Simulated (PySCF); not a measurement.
Job file and geometry (Å, from GFN2-xTB) of an NMR shielding run on SMILES CC(C)(F)[SiH2]CCl, C$_{4}$H$_{10}$ClFSi, GIAO PBE0/pcSseg-1 NMR shielding, non-relativistic, gas phase (PySCF); density fitting, a coarse starting grid and PySCF grid level 2 are the driver's defaults:

```
$ OMP_NUM_THREADS=1 python probes_run.py task.json out

{"job": {"kind": "nmr", "xc": "PBE0", "basis": "pcSseg-1"}, "charge": 0, "multiplicity": 1}
C     -1.629506     0.685162    -1.177248
C     -0.608915    -0.163926    -0.435681
C     -1.260806    -0.943741     0.697496
F     -0.118188    -1.113084    -1.356632
Si     0.931603     0.857427     0.124372
C      2.283573    -0.392133     0.623208
Cl     3.734146     0.520156     1.120895
H     -1.988958     1.476574    -0.526141
H     -2.473465     0.076168    -1.497716
H     -1.174932     1.133009    -2.057180
H     -1.641517    -0.253657     1.444746
H     -2.085886    -1.543803     0.316696
H     -0.541097    -1.611369     1.165093
H      0.560956     1.682950     1.276077
H      1.412281     1.657819    -1.000173
H      2.007891    -1.016730     1.469981
H      2.585822    -1.038792    -0.197703
```

**Question.** Write the output of this run.

**Answer.** 
```
coarse grid: 14880 points
cycle   1  E = -1007.2516098102  dE =  4.338e-01  |g| = 5.429e-01  |ddm| = 3.493e+00
cycle   2  E = -1007.2251828236  dE =  2.643e-02  |g| = 7.167e-01  |ddm| = 9.288e-01
cycle   3  E = -1007.3099030449  dE = -8.472e-02  |g| = 8.710e-02  |ddm| = 5.338e-01
cycle   4  E = -1007.3111653090  dE = -1.262e-03  |g| = 3.069e-02  |ddm| = 7.741e-02
cycle   5  E = -1007.3113596576  dE = -1.943e-04  |g| = 5.232e-03  |ddm| = 2.656e-02
cycle   6  E = -1007.3113657702  dE = -6.113e-06  |g| = 1.523e-03  |ddm| = 6.200e-03
final grid: 133832 points
cycle   7  E = -1007.3591105994  dE = -3.995e-05  |g| = 9.216e-03  |ddm| = 2.374e-02
cycle   8  E = -1007.3590973721  dE =  1.323e-05  |g| = 1.235e-02  |ddm| = 1.570e-02
cycle   9  E = -1007.3591297388  dE = -3.237e-05  |g| = 1.422e-03  |ddm| = 8.822e-03
cycle  10  E = -1007.3591300423  dE = -3.035e-07  |g| = 3.083e-04  |ddm| = 1.126e-03
cycle  11  E = -1007.3591300579  dE = -1.556e-08  |g| = 5.794e-05  |ddm| = 2.470e-04
cycle  12  E = -1007.3591300586  dE = -6.482e-10  |g| = 2.253e-05  |ddm| = 8.479e-05
converged SCF energy = -1007.3591300586

GIAO shielding tensors (ppm)
atom      isotropic    diamagn.    paramagn.     s11        s22        s33       span
  0 C      158.374     248.401     -90.027    143.705    145.177    186.239     42.535
  1 C       93.884     247.815    -153.931     58.740     62.231    160.681    101.941
  2 C      158.800     249.545     -90.745    142.765    148.535    185.101     42.336
  3 F      370.593     478.204    -107.611    343.436    379.244    389.100     45.664
  4 Si     379.883     880.688    -500.805    342.925    372.577    424.146     81.221
  5 C      159.541     251.701     -92.160    137.027    142.446    199.150     62.123
  6 Cl     945.802    1143.883    -198.081    836.624    888.921   1111.860    275.236
  7 H       30.695      30.219       0.476     27.199     28.510     36.375      9.177
  8 H       30.118      29.705       0.413     26.421     28.178     35.754      9.334
  9 H       29.947      30.206      -0.259     25.627     28.514     35.700     10.074
 10 H       30.679      31.128      -0.449     27.443     28.274     36.320      8.877
 11 H       30.159      30.432      -0.273     26.512     28.149     35.816      9.304
 12 H       30.095      31.924      -1.829     25.159     30.217     34.908      9.749
 13 H       27.694      29.870      -2.176     24.287     27.022     31.774      7.488
 14 H       27.560      29.830      -2.270     23.633     27.332     31.715      8.082
 15 H       28.564      30.641      -2.077     21.899     28.787     35.005     13.105
 16 H       28.354      30.290      -1.936     21.756     28.711     34.596     12.839
```

**Question.** Turn these shieldings into chemical shifts. Shifts are taken against calculated references (same method and geometry level): ¹³C (σref 186.93), ²⁹Si (σref 349.16), ¹H (σref 31.72) against TMS; CFCl3 for ¹⁹F (σref 170.95); ³⁵Cl (σref 949.78) vs HCl.

**Answer.** Averaging equivalent atoms: C 1: 93.0; C 0/2: 28.3; C 5: 27.4; F 3: -199.6; Si 4: -30.7; Cl 6: 4; H 13/14: 4.09; H 15/16: 3.26; H 7/8/9/10/11/12: 1.43 ppm. Unscaled 19F shifts against computed CFCl3 carry errors that often reach 10 to 50 ppm.

Size and cost of the density-fitted run: 183 basis functions, 26 s wall time on 1 thread of an Arm Neoverse V2, shared host; peak memory 0.83 GiB.
